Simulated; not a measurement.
Results of a calculation; reference values are marked as such.
I I, 53 electrons, occupied as [Kr] 4d10 5s2 5p5 (the NIST ground configuration).

Code: a radial shooting solver on a logarithmic mesh with Libxc functionals. Model: scalar-relativistic Kohn-Sham, PW91, spin-polarised, spherical densities, finite nucleus; open shells are filled with parallel spins first (spin-orbit coupling, left out, can overturn this in heavy ions); Fermi nuclear charge, rms radius 4.75 fm.

Energy parts (eV):
part                       energy
total                 -193667.744
kinetic                203268.493
electron-nucleus      -468566.715
Hartree                 76583.264
exchange-correlation    -4952.786

Orbitals (lengths in bohr, moments of r in powers of bohr; <r^-3> diverges for s and p1/2; r(max) is where P^2 peaks; r(90%) holds 90 % of the orbital's charge):
orbital  occ.  eigenvalue (eV)      <r>   r(max)  r(90%)  <r^-3>
1s up       1        -32986.21  0.02722  0.01754  0.0490       -
1s down     1        -32986.18  0.02722  0.01754  0.0490       -
2s up       1        -5096.642   0.1172  0.09912   0.181       -
2s down     1        -5096.628   0.1172  0.09912   0.181       -
2p up       3        -4574.983   0.1025  0.07947   0.167    5774
2p down     3        -4574.958   0.1025  0.07947   0.167    5774
3s up       1        -1028.623   0.3141   0.2856   0.461       -
3s down     1        -1028.596   0.3141   0.2857   0.461       -
3p up       3        -859.5491   0.3121   0.2794   0.468    1103
3p down     3        -859.5188   0.3121   0.2794   0.468    1103
3d up       5        -606.1654   0.2886   0.2317   0.453   152.0
3d down     5        -606.1366   0.2886   0.2317   0.453   152.0
4s up       1        -180.6118   0.7399   0.6804    1.07       -
4s down     1        -180.5484   0.7399   0.6805    1.07       -
4p up       3        -127.6140   0.7920   0.7149    1.16   215.5
4p down     3        -127.5482   0.7918   0.7149    1.16   215.5
4d up       5         -50.3585   0.9221   0.7780    1.41   22.31
4d down     5         -50.2547   0.9207   0.7780    1.40   22.36
5s up       1         -17.7541    1.965    1.705    2.88       -
5s down     1         -17.1540    1.963    1.699    2.88       -
5p up       3          -7.4141    2.464    2.028    3.71   19.73
5p down     2          -6.8057    2.485    2.027    3.77   19.59

The highest occupied level is 5p down at -6.806 eV. The electron density at the nucleus is 2.57e+05 e/bohr^3 (large components only).

The run behind this took 0.35 s of wall time on one thread (processor not recorded).
